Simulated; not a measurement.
C12H16OTi⁺, that is TiCp2Me(OMe) with one electron fewer. The state is a doublet with charge 1. Geometry r2SCAN-D4/def2-SVP, that of the neutral singlet; atoms count from 1.

```
atom    x (Å)    y (Å)    z (Å)
 Ti1   0.0614  -0.0330   0.1035
  C2  -2.2618  -0.4447   0.5649
  C3  -2.0784  -0.6564  -0.8200
  C4  -1.7257   0.5875  -1.4115
  C5  -1.6902   1.5632  -0.3910
  C6  -1.9983   0.9287   0.8371
  H7  -2.5462  -1.1991   1.2976
  H8  -2.1891  -1.6041  -1.3449
  H9  -1.4820   0.7467  -2.4620
 H10  -1.4077   2.6098  -0.5100
 H11  -2.0573   1.4186   1.8082
 C12   2.1194  -0.4768   1.2769
 C13   1.4288  -1.7111   1.2025
 C14   0.2410  -1.5992   1.9693
 C15   0.1977  -0.2901   2.5134
 C16   1.3552   0.4059   2.0789
 H17   3.0312  -0.2199   0.7393
 H18   1.7550  -2.5965   0.6601
 H19  -0.5048  -2.3821   2.1075
 H20  -0.5853   0.1093   3.1570
 H21   1.5939   1.4492   2.2876
 C22   0.5681  -1.4643  -1.4441
 H23   1.6677  -1.5146  -1.4966
 H24   0.1941  -1.0845  -2.4094
 H25   0.1763  -2.4850  -1.3003
 O26   1.1087   1.2238  -0.6988
 C27   1.2257   2.0097  -1.8294
 H28   1.5577   1.4024  -2.6955
 H29   1.9755   2.8098  -1.6747
 H30   0.2696   2.4967  -2.1155
```

Single mean-field runs in def2-TZVP are fitted with def2-universal-jkfit.

(1) Estimate the Mulliken populations of the heavy atoms from the PBE0/def2-TZVP orbitals of the program.

(2) Where does the spin sit?

(3) And the Mayer bond orders between bonded heavy atoms (over 0.3)?

Results:

(1) 
```tsv
atom	charge (e)	spin (α − β)	d electrons
Ti1	0.39	-0.07	2.57
C2	-0.16	0.12	–
C3	-0.06	-0.05	–
C4	-0.10	0.21	–
C5	-0.12	0.01	–
C6	-0.10	0.04	–
C12	-0.03	0.30	–
C13	-0.13	-0.06	–
C14	-0.09	0.19	–
C15	-0.13	0.11	–
C16	-0.06	-0.02	–
C22	-0.58	0.01	–
O26	-0.37	0.20	–
C27	-0.25	0.00	–
```
Mulliken values and Mayer orders depend strongly on the basis.

(2) Summed by element: Ti -0.07, C 0.87, H 0.00, O 0.20, of 1 unpaired in all. Largest on single atoms: C12 0.30, C4 0.21, O26 0.20.

(3) Ti1–C2 0.31 (2.40 Å); Ti1–C4 0.31 (2.42 Å); Ti1–C6 0.34 (2.39 Å); Ti1–C13 0.31 (2.43 Å); Ti1–C15 0.33 (2.43 Å); Ti1–C16 0.31 (2.40 Å); Ti1–C22 0.98 (2.17 Å); Ti1–O26 1.13 (1.82 Å); C2–C3 1.29 (1.41 Å); C2–C6 1.14 (1.42 Å); C3–C4 1.23 (1.42 Å); C4–C5 1.19 (1.41 Å); C5–C6 1.32 (1.42 Å); C12–C13 1.23 (1.42 Å); C12–C16 1.19 (1.42 Å); C13–C14 1.32 (1.42 Å); C14–C15 1.12 (1.42 Å); C15–C16 1.32 (1.42 Å); O26–C27 0.95 (1.38 Å).
